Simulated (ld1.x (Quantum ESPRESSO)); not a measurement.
PBE TM dataset for vanadium, scalar-relativistic all-electron reference.

- Element: vanadium (V)
- Generator: ld1.x (Quantum ESPRESSO) 7.5
- Type: norm-conserving Troullier–Martins (Kleinman–Bylander form)
- Functional: PBE
- Relativity: scalar-relativistic
- Frozen core: [Ar]
- Valence charge: 5
- Reference configuration: 3d3 4s0 4p0 (charge +2)
- Partial waves: 4p (bound, empty): rc 2.90 bohr; 3d (bound): rc 2.05 bohr; 4s (bound, empty): rc 2.35 bohr
- Local potential: the s channel
- Core correction: a·sin(br)/r model core inside 0.95 bohr

Question: Estimate the cutoffs (Ry, on a coarse ladder) from which the occupation-weighted sum of valence levels, in a spherical-Bessel basis at the reference potential, stays within 10 and 1 mRy of its value at 400 Ry.

Answer: 55 Ry and 70 Ry.

Question: What does a ghost test show?

Answer: No extra level below or beside the all-electron valence levels (p, d, s, f tested).

Its largest configuration-test error is -426 meV (3d2 4s0 4p0). 1 of 7 tests not solved or not reliable.

The run behind this took 1.6 s on one thread (processor not recorded).
